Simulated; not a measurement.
```yaml
crystal:
  periodic: [false, false, false]
  atoms:
    - {symbol: C, position_ang: [6.267479, -0.397573, -0.610986]}
    - {symbol: C, position_ang: [5.511258, 0.070736, 0.442133]}
    - {symbol: C, position_ang: [4.053834, -0.075242, 0.543867]}
    - {symbol: C, position_ang: [3.415194, 1.270452, 0.036389]}
    - {symbol: C, position_ang: [1.907203, 1.320939, 0.327931]}
    - {symbol: C, position_ang: [1.075080, 0.257901, -0.374278]}
    - {symbol: C, position_ang: [-0.421898, 0.528372, -0.219123]}
    - {symbol: C, position_ang: [-1.295907, -0.572162, -0.845476]}
    - {symbol: C, position_ang: [-2.782601, -0.296888, -0.743168]}
    - {symbol: C, position_ang: [-3.379430, -0.363680, 0.671492]}
    - {symbol: C, position_ang: [-4.876470, -0.128629, 0.729581]}
    - {symbol: C, position_ang: [-5.709998, -1.262988, 0.147544]}
    - {symbol: H, position_ang: [7.355290, -0.281924, -0.623262]}
    - {symbol: H, position_ang: [5.799229, -0.914877, -1.455939]}
    - {symbol: H, position_ang: [6.020100, 0.634481, 1.235891]}
    - {symbol: H, position_ang: [3.677604, -0.908962, -0.068728]}
    - {symbol: H, position_ang: [3.745319, -0.217086, 1.592863]}
    - {symbol: H, position_ang: [3.608863, 1.361920, -1.045315]}
    - {symbol: H, position_ang: [3.910681, 2.125053, 0.526216]}
    - {symbol: H, position_ang: [1.733305, 1.283767, 1.417809]}
    - {symbol: H, position_ang: [1.584742, 2.330790, 0.004340]}
    - {symbol: H, position_ang: [1.298644, -0.744819, 0.034954]}
    - {symbol: H, position_ang: [1.337471, 0.222239, -1.447975]}
    - {symbol: H, position_ang: [-0.681866, 0.614718, 0.853856]}
    - {symbol: H, position_ang: [-0.668190, 1.505905, -0.671734]}
    - {symbol: H, position_ang: [-1.059063, -1.546825, -0.382164]}
    - {symbol: H, position_ang: [-1.012381, -0.656015, -1.912257]}
    - {symbol: H, position_ang: [-3.319208, -1.073288, -1.335196]}
    - {symbol: H, position_ang: [-3.032760, 0.669231, -1.218226]}
    - {symbol: H, position_ang: [-3.123290, -1.332624, 1.137351]}
    - {symbol: H, position_ang: [-2.869306, 0.420734, 1.271889]}
    - {symbol: H, position_ang: [-5.179657, 0.004615, 1.790440]}
    - {symbol: H, position_ang: [-5.123880, 0.832734, 0.243023]}
    - {symbol: H, position_ang: [-6.787159, -1.065303, 0.241726]}
    - {symbol: H, position_ang: [-5.484024, -1.387421, -0.930010]}
    - {symbol: H, position_ang: [-5.494193, -2.228282, 0.634551]}
basis:
  gaussian: {orbitals: def2-TZVP, initial_orbitals: start.molden}
total_charge: 1
magnetization: {spin_polarized: true, initial_magnetization: 1}
hamiltonian: {xc: pbe0, dispersion: d4}
scf: {omitted_lower_state_checks: [starts]}
output: {orbitals: {seedname: orbitals}}
```

The file start.molden holds the orbitals of an earlier run on this structure, at another level or in another basis.

```sh
$ dft run in.yaml --threads 4 --pin off --events-out ev --progress --plain --max-ram 6963MiB
```

Problem. Does this run fit into the memory that it is given?

Solution. No. It has 516 basis functions, and the program plans for 8 GiB where 7 GiB are given.

The PBE0-D4/def2-TZVP single point behind this (36 atoms in its input) lasted 20 s of wall time on 4 threads of Intel Xeon at 2.5 GHz. The host was shared, so the time is rough. The program was a development build.
